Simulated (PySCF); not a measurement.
# Substituent effects on chemical shifts

Parent skeleton `[CH3:1][c:2]1[cH:3][cH:4][cH:5][cH:6][cH:7]1`; one hydrogen on atom 5 is replaced by X. Hydrogens on one atom are averaged.

[PySCF 2.14.0 with density-fitted response routines: NMR shieldings at PBE0/pcSseg-1/GIAO; coordinates at the GFN2-xTB level; fast rotation and ring inversion assumed for equivalent nuclei; one computed conformer; relativity neglected; isolated molecule]

Scale: ¹³C and ¹H against TMS (reference shieldings calculated alike).

Parent (X = H): C1 24.3, C2 143.4, C3/C7 134.3, C4/C6 134.0, C5 130.7, H(C1) 2.51, H(C3)/H(C7) 7.49, H(C4)/H(C6) 7.56 ppm. Effects are Δδ = δ(X) − δ(H), positive for deshielding.

(1) Give Δδ (ppm) for X = CH2SiH3, cPr, SOCH3, N=CH2, CH2OH, OC2H5.

(2) Which position responds most, and to which substituents?

Answers

(1) 
```csv
X,SMILES,C1,C2,C3/C7,C4/C6,C5,H(C1),H(C3)/H(C7),H(C4)/H(C6)
CH2SiH3,Cc1ccc(C[SiH3])cc1,-0.5,-4.0,+0.4,-1.0,+12.0,-0.07,-0.10,-0.22
cPr,Cc1ccc(C2CC2)cc1,-0.5,-3.5,-0.1,-4.3,+16.9,-0.05,-0.12,-0.44
SOCH3,Cc1ccc([S@@](C)=O)cc1,-0.3,+2.4,+0.4,-5.8,+26.0,+0.05,+0.16,+0.18
N=CH2,C=Nc1ccc(C)cc1,-0.5,-2.4,+0.5,-8.5,+24.2,-0.01,-0.01,-0.41
CH2OH,Cc1ccc(CO)cc1,-0.3,+0.0,+0.5,+1.3,+14.3,+0.01,+0.03,+0.07
OC2H5,CCOc1ccc(C)cc1,-1.0,-9.4,+0.7,-15.8,+33.4,-0.08,-0.09,-0.59
```

(2) C5: from +12.0 ppm with CH2SiH3 to +33.4 ppm with OC2H5.

Cost: 7 timed runs behind this (PBE0/pcSseg-1 NMR shielding; inputs of 15 to 22 atoms) took 16 to 83 s of wall time each (median 50 s), on one thread of Arm Neoverse V2 (where recorded). Some hosts were shared with other jobs.
